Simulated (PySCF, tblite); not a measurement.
Compound: C6H10F2O.
SMILES with atom numbers: `[CH3:1][C@H:2]([F:3])[C:4]([CH3:5])([CH3:6])[C:7](=[O:8])[F:9]` (hydrogens: H10, H11, H12 on C1; H13 on C2; H14, H15, H16 on C5; H17, H18, H19 on C6)

Geometry (GFN2-xTB, Å), atoms numbered from 1 in this order:
```
atom  x, y, z in Å
C1     2.056    0.089   -0.588
C2     0.729    0.816   -0.445
F3     0.893    1.854    0.455
C4    -0.447   -0.056    0.049
C5    -0.130   -0.739    1.385
C6    -1.701    0.825    0.197
C7    -0.771   -1.083   -0.998
O8    -0.392   -1.183   -2.111
F9    -1.677   -1.989   -0.531
H10    2.805    0.787   -0.953
H11    2.387   -0.296    0.372
H12    1.957   -0.724   -1.299
H13    0.452    1.287   -1.397
H14    0.226    0.007    2.092
H15   -1.023   -1.207    1.790
H16    0.632   -1.505    1.264
H17   -1.509    1.598    0.936
H18   -2.549    0.227    0.522
H19   -1.950    1.303   -0.749
```

Computed with PBE0/pcSseg-1 in PySCF (dipole) on a GFN2-xTB geometry, gas phase.

Masses are those of the commonest isotopes; rigid-rotor values at the optimised geometry. The values belong to one conformer with, in the numbering `[CH3:1][C@H:2]([F:3])[C:4]([CH3:5])([CH3:6])[C:7](=[O:8])[F:9]`, C1–C2–C4–C5 56°, C2–C4–C7–O8 -10°.

Task: Give the principal moments of inertia and the rotational constants in MHz.

Result: Ia = 219.51, Ib = 390.31, Ic = 461.91 u·Å²; 505379 MHz·u·Å²/I gives A = 2302, B = 1295, C = 1094 MHz.

Task: What kind of rotor is it?

Result: An asymmetric top: κ = (2 × 1295 − 2302 − 1094)/(2302 − 1094) = -0.67.

Task: Is it planar, by Δ = Ic − Ia − Ib?

Result: Not planar: Δ = Ic − Ia − Ib = -147.92 u·Å². For a rigid frame Δ = −2 Σ m c², so Σ m c² = 73.96 u·Å² lies off the ab plane: 20.42 from hydrogen and 53.54 from heavier atoms. The atom farthest from that plane is 2.19 Å away.

Task: Predict some low-J microwave lines.

Result: The dipole components are |μa| = 0.87 D, |μb| = 1.01 D, |μc| = 0.68 D. The squared components, which scale the intensities, stand as 0.75 : 1.00 : 0.45 (a : b : c). Some lines, for components of 0.1 D or more:

```json
{"type": "a", "branch": "Q", "J(Ka,Kc)": "2(1,1) ← 2(1,2)", "MHz": "602", "lower level (cm⁻¹)": "0.266"}
{"type": "c", "branch": "Q", "J(Ka,Kc)": "2(1,2) ← 2(0,2)", "MHz": "834", "lower level (cm⁻¹)": "0.238"}
{"type": "c", "branch": "Q", "J(Ka,Kc)": "1(1,1) ← 1(0,1)", "MHz": "1007", "lower level (cm⁻¹)": "0.080"}
{"type": "b", "branch": "Q", "J(Ka,Kc)": "1(1,0) ← 1(0,1)", "MHz": "1208", "lower level (cm⁻¹)": "0.080"}
{"type": "b", "branch": "Q", "J(Ka,Kc)": "2(1,1) ← 2(0,2)", "MHz": "1436", "lower level (cm⁻¹)": "0.238"}
{"type": "a", "branch": "R", "J(Ka,Kc)": "1(0,1) ← 0(0,0)", "MHz": "2389", "lower level (cm⁻¹)": "0.000"}
{"type": "c", "branch": "Q", "J(Ka,Kc)": "2(2,1) ← 2(1,1)", "MHz": "3022", "lower level (cm⁻¹)": "0.286"}
{"type": "b", "branch": "Q", "J(Ka,Kc)": "2(2,0) ← 2(1,1)", "MHz": "3050", "lower level (cm⁻¹)": "0.286"}
{"type": "b", "branch": "R", "J(Ka,Kc)": "1(1,1) ← 0(0,0)", "MHz": "3396", "lower level (cm⁻¹)": "0.000"}
{"type": "c", "branch": "R", "J(Ka,Kc)": "1(1,0) ← 0(0,0)", "MHz": "3597", "lower level (cm⁻¹)": "0.000"}
{"type": "b", "branch": "Q", "J(Ka,Kc)": "2(2,1) ← 2(1,2)", "MHz": "3624", "lower level (cm⁻¹)": "0.266"}
{"type": "b", "branch": "R", "J(Ka,Kc)": "2(0,2) ← 1(1,1)", "MHz": "3743", "lower level (cm⁻¹)": "0.113"}
{"type": "a", "branch": "R", "J(Ka,Kc)": "2(1,2) ← 1(1,1)", "MHz": "4577", "lower level (cm⁻¹)": "0.113"}
{"type": "a", "branch": "R", "J(Ka,Kc)": "2(0,2) ← 1(0,1)", "MHz": "4751", "lower level (cm⁻¹)": "0.080"}
{"type": "a", "branch": "R", "J(Ka,Kc)": "2(1,1) ← 1(1,0)", "MHz": "4979", "lower level (cm⁻¹)": "0.120"}
{"type": "b", "branch": "R", "J(Ka,Kc)": "2(1,2) ← 1(0,1)", "MHz": "5585", "lower level (cm⁻¹)": "0.080"}
{"type": "c", "branch": "R", "J(Ka,Kc)": "2(1,1) ← 1(0,1)", "MHz": "6187", "lower level (cm⁻¹)": "0.080"}
{"type": "b", "branch": "R", "J(Ka,Kc)": "2(2,1) ← 1(1,0)", "MHz": "8001", "lower level (cm⁻¹)": "0.120"}
{"type": "c", "branch": "R", "J(Ka,Kc)": "2(2,0) ← 1(1,0)", "MHz": "8028", "lower level (cm⁻¹)": "0.120"}
{"type": "c", "branch": "R", "J(Ka,Kc)": "2(2,1) ← 1(1,1)", "MHz": "8202", "lower level (cm⁻¹)": "0.113"}
{"type": "b", "branch": "R", "J(Ka,Kc)": "2(2,0) ← 1(1,1)", "MHz": "8229", "lower level (cm⁻¹)": "0.113"}
```

Its GFN2-xTB frequencies are all real (lowest 44 cm⁻¹). Constants of a rigid frame at the computed geometry: no zero-point averaging, no centrifugal distortion. A rigid rotor knows nothing of internal rotation, which can split or shift real lines.

Timing: one of the runs behind this, the PBE0/pcSseg-1 NMR shielding run (19 atoms in its input), needed 37 s of wall time on one thread (processor not recorded).
